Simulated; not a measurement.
The numbers below are computed, except where a source is named.
At13+, configuration [Xe] 4f14 5d(3/2: 3, 5/2: 1) (the NIST ground configuration). Code: a radial shooting solver on a logarithmic mesh with Libxc functionals. Model: Dirac Kohn-Sham, relativistic LDA (MacDonald-Vosko exchange, VWN5 correlation), spin-unpolarised, spherical densities, finite nucleus; Fermi nuclear charge, rms radius 5.5391 fm.

Unscreened Slater integrals over Kohn-Sham orbitals (cm^-1). Large and small components are both included.

| integral | value |
|---|---|
| F0(5d5/2,5d5/2) | 199720 |
| F2(5d5/2,5d5/2) | 107160 |
| F4(5d5/2,5d5/2) | 73536 |
| F0(5d5/2,5d3/2) | 201820 |
| F2(5d5/2,5d3/2) | 108160 |
| G2(5d5/2,5d3/2) | 107940 |
| G4(5d5/2,5d3/2) | 74067 |
| F0(5d5/2,5p3/2) | 211390 |
| F2(5d5/2,5p3/2) | 112140 |
| G1(5d5/2,5p3/2) | 140570 |
| G3(5d5/2,5p3/2) | 89197 |
| F0(5d5/2,5p1/2) | 218000 |
| G3(5d5/2,5p1/2) | 83757 |
| F0(5d3/2,5d3/2) | 204030 |
| F2(5d3/2,5d3/2) | 109360 |
| F0(5d3/2,5p3/2) | 214040 |
| F2(5d3/2,5p3/2) | 114140 |
| G1(5d3/2,5p3/2) | 144230 |
| G3(5d3/2,5p3/2) | 91561 |
| F0(5d3/2,5p1/2) | 221040 |
| G1(5d3/2,5p1/2) | 138120 |
| F0(5p3/2,5p3/2) | 226180 |
| F2(5p3/2,5p3/2) | 122720 |
| F0(5p3/2,5p1/2) | 234930 |
| G2(5p3/2,5p1/2) | 122860 |
| F0(5p1/2,5p1/2) | 245400 |

Run time: the calculation behind this needed 0.12 s of wall time on one thread (processor not recorded).
